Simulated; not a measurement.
Geometry (Å), basis def2-TZVPPD:
```xyz
1

Rh     0.00000     0.00000     0.00000
```

Output of a run of the program:

```
Functional definition: HF
integrals: 0.03 GiB planned
404 factors; integrals over basis functions are off by at most 1.9e-4 eV
mean field: 0.09 GiB planned
mean field evaluation 1: about -2984.0372 eV, gradient 2.0e1 eV
mean field evaluation 2: about -2984.0434 eV, gradient 2.0e1 eV
mean field evaluation 4: about -2985.6319 eV, gradient 1.8e0 eV
mean field evaluation 8: about -2985.6755 eV, gradient 2.4e-4 eV
mean field evaluation 16: about -2985.6968 eV, gradient 2.7e-1 eV
mean field evaluation 32: about -2985.9830 eV, gradient 1.9e-2 eV
mean field evaluation 64: about -2985.8999 eV, gradient 9.6e-1 eV
mean field evaluation 96: about -2985.9788 eV, gradient 1.5e-1 eV
mean field evaluation 128: about -2985.9649 eV, gradient 9.4e-2 eV
mean field evaluation 160: about -2985.9810 eV, gradient 1.6e-1 eV
mean field evaluation 192: about -2985.9658 eV, gradient 3.1e-2 eV
mean field evaluation 224: about -2985.9659 eV, gradient 2.4e-5 eV
mean field evaluation 256: about -2985.4849 eV, gradient 2.3e0 eV
mean field evaluation 288: about -2985.9102 eV, gradient 9.6e-1 eV
mean field evaluation 320: about -2985.9838 eV, gradient 3.2e-3 eV
mean field evaluation 352: about -2985.3763 eV, gradient 6.3e0 eV
mean field evaluation 384: about -2985.9633 eV, gradient 1.2e0 eV
mean field evaluation 416: about -2984.0196 eV, gradient 6.4e-1 eV
mean field evaluation 448: about -2973.2959 eV, gradient 1.4e1 eV
mean field evaluation 480: about -2984.0589 eV, gradient 1.0e0 eV
mean field evaluation 512: about -2978.2205 eV, gradient 5.0e-1 eV
mean field evaluation 544: about -2985.9833 eV, gradient 5.1e-3 eV
mean field evaluation 576: about -2984.0281 eV, gradient 4.6e-2 eV
mean field evaluation 608: about -2982.8305 eV, gradient 1.3e0 eV
mean field evaluation 640: about -2984.3444 eV, gradient 6.8e-5 eV
mean field evaluation 672: about -2984.0459 eV, gradient 1.1e-1 eV
mean field evaluation 704: about -2985.6890 eV, gradient 2.9e-1 eV
mean field evaluation 736: about -2984.7642 eV, gradient 3.2e-2 eV
mean field evaluation 768: about -2984.3277 eV, gradient 1.7e-3 eV
mean field evaluation 800: about -2983.9340 eV, gradient 3.1e0 eV
mean field evaluation 832: about -2984.2481 eV, gradient 1.1e-1 eV
mean field evaluation 864: about -2984.2163 eV, gradient 4.3e-1 eV
mean field evaluation 896: about -2984.0143 eV, gradient 2.3e-4 eV
mean field evaluation 928: about -2984.0145 eV, gradient 1.1e0 eV
mean field evaluation 960: about -2984.3246 eV, gradient 4.0e-3 eV
mean field evaluation 992: about -2983.9950 eV, gradient 7.7e-3 eV
mean field evaluation 1024: about -2984.0486 eV, gradient 2.4e-1 eV
mean field evaluation 1056: about -2984.0247 eV, gradient 2.8e-1 eV
mean field evaluation 1088: about -2981.9243 eV, gradient 3.4e-2 eV
mean field evaluation 1120: about -2981.9243 eV, gradient 2.0e-3 eV
mean field evaluation 1152: about -2985.8664 eV, gradient 7.5e-1 eV
mean field evaluation 1184: about -2985.6755 eV, gradient 5.7e-4 eV
mean field evaluation 1216: about -2984.7197 eV, gradient 4.0e0 eV
mean field evaluation 1248: about -2984.0205 eV, gradient 1.9e-1 eV
mean field evaluation 1280: about -2984.0133 eV, gradient 1.5e0 eV
mean field evaluation 1312: about -2984.0264 eV, gradient 6.6e-2 eV
mean field evaluation 1344: about -2984.0272 eV, gradient 1.5e-4 eV
mean field evaluation 1376: about -2984.0206 eV, gradient 1.5e-4 eV
mean field evaluation 1408: about -2982.7010 eV, gradient 1.0e-1 eV
mean field evaluation 1440: about -2982.7562 eV, gradient 9.0e-1 eV
mean field evaluation 1472: about -2982.5989 eV, gradient 1.0e0 eV
mean field evaluation 1504: about -2982.6065 eV, gradient 7.2e-4 eV
mean field evaluation 1536: about -2982.6015 eV, gradient 7.3e-1 eV
mean field evaluation 1568: about -2982.6065 eV, gradient 5.1e-2 eV
mean field evaluation 1600: about -2982.6463 eV, gradient 7.2e-1 eV
mean field evaluation 1632: about -2982.6107 eV, gradient 1.1e0 eV
mean field evaluation 1664: about -2982.5614 eV, gradient 2.4e0 eV
mean field evaluation 1696: about -2982.6003 eV, gradient 5.5e-1 eV
mean field evaluation 1728: about -2982.6032 eV, gradient 9.3e-1 eV
mean field evaluation 1760: about -2982.5896 eV, gradient 6.1e-1 eV
mean field evaluation 1792: about -2982.4962 eV, gradient 4.4e0 eV
mean field evaluation 1824: about -2982.6038 eV, gradient 6.4e-1 eV
mean field evaluation 1856: about -2984.3254 eV, gradient 6.3e-2 eV
mean field -2985.98383514 eV, -109.7328819687 hartree, gradient 1.9e-6 eV, S^2 2.240517; 49 other end points of the search recorded, 0 dependent functions left out
determinant -2985.98383514 eV, -109.7328819687 hartree, with singles and doubles -2993.46067649 eV, -110.0076508203 hartree
determinant -2985.98324854 eV, -109.7328604117 hartree, with singles and doubles -2993.46092863 eV, -110.0076600864 hartree
determinant -2985.96587184 eV, -109.7322218297 hartree, with singles and doubles -2993.46754711 eV, -110.0079033112 hartree
determinant -2985.68917015 eV, -109.7220532303 hartree, with singles and doubles -2993.25535781 eV, -110.0001054982 hartree
determinant -2985.67553516 eV, -109.7215521536 hartree, with singles and doubles -2993.26101794 eV, -110.0003135040 hartree
determinant -2984.76470269 eV, -109.6880796777 hartree, with singles and doubles -2992.52515887 eV, -109.9732711820 hartree
determinant -2984.75861917 eV, -109.6878561125 hartree, with singles and doubles -2992.53189243 eV, -109.9735186357 hartree
determinant -2984.34435594 eV, -109.6726322197 hartree, with singles and doubles -2991.14500068 eV, -109.9225513039 hartree
determinant -2984.32770049 eV, -109.6720201432 hartree, with singles and doubles -2991.41555886 eV, -109.9324941338 hartree
determinant -2984.32463057 eV, -109.6719073256 hartree, with singles and doubles -2991.41466272 eV, -109.9324612013 hartree
determinant -2984.29975679 eV, -109.6709932309 hartree, with singles and doubles -2991.09369343 eV, -109.9206657976 hartree
determinant -2984.25148567 eV, -109.6692193000 hartree, with singles and doubles -2991.05605368 eV, -109.9192825620 hartree
determinant -2984.06538174 eV, -109.6623801068 hartree, with singles and doubles -2991.28291641 eV, -109.9276196138 hartree
determinant -2984.04600059 eV, -109.6616678628 hartree, with singles and doubles -2990.38721675 eV, -109.8947032584 hartree
determinant -2984.02715883 eV, -109.6609754407 hartree, with singles and doubles -2992.05900605 eV, -109.9561403821 hartree
determinant -2984.02058524 eV, -109.6607338657 hartree, with singles and doubles -2992.07835956 eV, -109.9568516104 hartree
determinant -2984.01430113 eV, -109.6605029290 hartree, with singles and doubles -2991.16911517 eV, -109.9234374953 hartree
determinant -2983.99495593 eV, -109.6597920061 hartree, with singles and doubles -2991.22277560 eV, -109.9254094798 hartree
determinant -2983.99120209 eV, -109.6596540550 hartree, with singles and doubles -2991.25495108 eV, -109.9265919069 hartree
determinant -2982.70333917 eV, -109.6123259657 hartree, with singles and doubles -2990.35663607 eV, -109.8935794391 hartree
determinant -2982.65073637 eV, -109.6103928483 hartree, with singles and doubles -2989.73242695 eV, -109.8706401770 hartree
determinant -2982.60646484 eV, -109.6087658997 hartree, with singles and doubles -2990.33668251 eV, -109.8928461591 hartree
determinant -2985.98383514 eV, -109.7328819687 hartree, with singles and doubles -2993.45951385 eV, -110.0076080942 hartree
determinant -2985.98324854 eV, -109.7328604117 hartree, with singles and doubles -2993.45981659 eV, -110.0076192198 hartree
determinant -2985.96587184 eV, -109.7322218297 hartree, with singles and doubles -2993.46759755 eV, -110.0079051646 hartree
determinant -2985.68917015 eV, -109.7220532303 hartree, with singles and doubles -2993.25858072 eV, -110.0002239381 hartree
determinant -2985.67553516 eV, -109.7215521536 hartree, with singles and doubles -2993.26553200 eV, -110.0004793929 hartree
4 core orbitals not correlated
reference -2985.96587184 eV, -109.7322218297 hartree; 6, 4 occupied and 46, 48 virtual orbitals, 404 factors
second order -7.56128631 eV of doubles, -0.00000000 eV of singles
coupled cluster: 0.12 GiB planned
cycle   1  -7.50172258 eV  change    3.1e-6 eV  update   1.9e-6
perturbative correction -0.35090563 eV, -0.0128955442 hartree
Total energy: -2993.81850005 eV, -110.0208005939 hartree
```

### Question
Write an input that produces this run.

### Answer
This is not unique; one that fits is 
Input:
```yaml
crystal:
  periodic: [false, false, false]
  atoms:
    - {symbol: Rh, position_ang: [0.00000000, 0.00000000, 0.00000000]}
basis:
  gaussian:
    orbitals: def2-TZVPPD.json
total_charge: -1
magnetization: {spin_polarized: true, initial_magnetization: 2}
correlation: {method: ccsd_t, electrons: outside_noble_gas}
scf: {lower_state_search: full}
```
A basis named .json is the Basis Set Exchange file of that set.
